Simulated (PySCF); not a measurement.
H$_{2}$AlO$_{2}$, charge +1, singlet, geometry from GFN2-xTB (such geometries of metal compounds can be far from the true shape); DF-MP2/cc-pVDZ (PySCF).

A correct input:

Here is a job for PySCF.
```python
from pyscf import gto, scf, mp

mol = gto.M(
    atom='''
Al    0.001465    0.023031    0.006856
O     1.183215    0.178497   -1.070694
H     1.855245    0.693747   -1.530383
O    -1.190777   -0.297418    1.035295
H    -1.813787   -0.041783    1.724448
''',
    basis='cc-pvdz',
    charge=1,
    spin=0,
    verbose=4,
)

mf = scf.RHF(mol)
mf = mf.density_fit(auxbasis='def2-universal-jkfit')
mf.kernel()

pt = mp.MP2(mf, frozen=7)
pt.kernel()
print('E(MP2) = %.10f' % pt.e_tot)
```

It converges to -393.04789 Eh.

Edit:
```diff
-pt = mp.MP2(mf, frozen=7)
+pt = mp.MP2(mf, frozen=[1, 2, 3, 4, 5, 6, 7])
 pt.kernel()
```

**Question.** Predict the outcome of the edited job.

**Answer.** The frozen orbitals were listed from 1, but PySCF counts from 0. The run ends without an error, but with the wrong result: -392.98643 Eh against -393.04789 Eh for the correct input (38.57 kcal/mol). Signs: MP2 correlation energy -0.3598 Eh in place of -0.4212 Eh.

Edit:
```diff
-pt = mp.MP2(mf, frozen=7)
+pt = mp.MP2(mf)
 pt.kernel()
+pt.frozen = 7
 print('E(MP2) = %.10f' % pt.e_tot)
```

**Question.** What does the program do after this edit?

**Answer.** frozen was set behind kernel(). The run ends without an error, but with the wrong result: -393.05782 Eh against -393.04789 Eh for the correct input (-6.23 kcal/mol). Signs: MP2 correlation energy -0.4312 Eh in place of -0.4212 Eh.

Edit:
```diff
-pt = mp.MP2(mf, frozen=7)
+pt = mp.MP2(mf)
 pt.kernel()
```

**Question.** What happens when this is run?

**Answer.** frozen was left out, so core electrons are correlated in a valence basis. The run ends without an error, but with the wrong result: -393.05782 Eh against -393.04789 Eh for the correct input (-6.23 kcal/mol). Signs: MP2 correlation energy -0.4312 Eh in place of -0.4212 Eh.

Edit:
```diff
-pt = mp.MP2(mf, frozen=7)
-pt.kernel()
+pt = mp.MP2(mf)
+pt.kernel(7)
 print('E(MP2) = %.10f' % pt.e_tot)
```

**Question.** What happens when this is run?

**Answer.** The core count was passed to kernel() in place of the constructor. The run ends without an error, but with the wrong result: -393.05782 Eh against -393.04789 Eh for the correct input (-6.23 kcal/mol). Signs: MP2 correlation energy -0.4312 Eh in place of -0.4212 Eh.
